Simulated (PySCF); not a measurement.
**Structure elucidation problem**

An unknown has the formula C$_{6}$H$_{9}$FOSi. Its calculated NMR data are:

1H NMR (600 MHz, computed): δ 5.88 (m, 1H), 5.41 (d, 2H), 4.07 (q, 2H), 2.76 (s, 1H), 1.32 (t, 3H).

13C{1H} NMR (computed): δ 160.3 (C), 122.6 (CH), 88.9 (CH), 80.7 (C), 63.5 (CH2), 19.4 (CH3).

[PySCF 2.14.0 with density-fitted response routines: NMR shieldings at PBE0/pcSseg-1/GIAO; coordinates at the GFN2-xTB level; no solvent model; single conformer; averaged over atoms made equivalent by symmetry, fast rotation or ring inversion; no relativistic terms]

Referencing at the same level of theory: TMS for 1H and 13C.

Which of these isomers gave the spectra?
A. C#C/C=C(\CCF)[SiH2]O
B. CC#CC[SiH2]O/C=C\F
C. C=CC[SiH2]/C(F)=C/C=O
D. C#C/C(F)=C/[SiH2]OCC
E. C=CC1=C(F)[Si@H](OC)C1
F. C=C(C)[C@]1(O[SiH3])C=C1F

## Answers

D. 

1. The formula gives 3 degrees of unsaturation (no ring in the answer).
2. 6 carbon signals for 6 carbons: no two carbons are equivalent.
3. Carbon types of the structure: 2 × C, 2 × CH, 1 × CH2, 1 × CH3, leaving 2 H on heteroatoms.
4. δC 160.3: fully substituted alkene carbon; the olefinic region.
5. δC 122.6: alkene CH; an sp2 carbon of a C=C bond.
6. δC 88.9: terminal alkyne carbon; the triple bond shields along its axis, which puts it between sp3 and sp2 carbons.
7. δC 80.7: alkyne carbon; the triple bond shields along its axis, which puts it between sp3 and sp2 carbons.
8. δC 63.5: sp3 CH2 bonded to O; the inductive effect lowers its shielding.

The others: CC#CC[SiH2]O/C=C\F has carbons computed at 143.9, 134.2, 80.8, 78.2, 6.1, 4.9; C=CC1=C(F)[Si@H](OC)C1 would give 7 signals for carbon-bound and other non-exchanging H, not 5; C=C(C)[C@]1(O[SiH3])C=C1F has carbons computed at 169.7, 150.6, 122.4, 97.5, 74.3, 25.5, with a different DEPT pattern; C#C/C=C(\CCF)[SiH2]O has carbons computed at 169.8, 126.3, 98.1, 90.5, 84.2, 37.8, with a different DEPT pattern; C=CC[SiH2]/C(F)=C/C=O would give 7 signals for carbon-bound and other non-exchanging H, not 5.

Splittings by 19F in the carbon and heteronuclear signals aren't shown, as no couplings were computed. Shifts are as computed. Against solution values, carbons near 30 ppm lie about +3 ppm off and those near 130 ppm about +5 ppm. Of 1309 compounds with measured shifts, 239 miss one by over three times the rms of a fit or turn the order of signals round; such compounds aren't used in these exercises. Multiplicities follow the n + 1 count of equivalent neighbours, as no J values were calculated; m marks all less simple cases, F and P coupling included.

Cost: 6 timed runs behind this (PBE0/pcSseg-1 NMR shielding; inputs of 18 atoms) took 35 to 86 s of wall time each (median 72 s), on one thread of Arm Neoverse N1 or Arm Neoverse V1. The hosts were shared with other jobs.
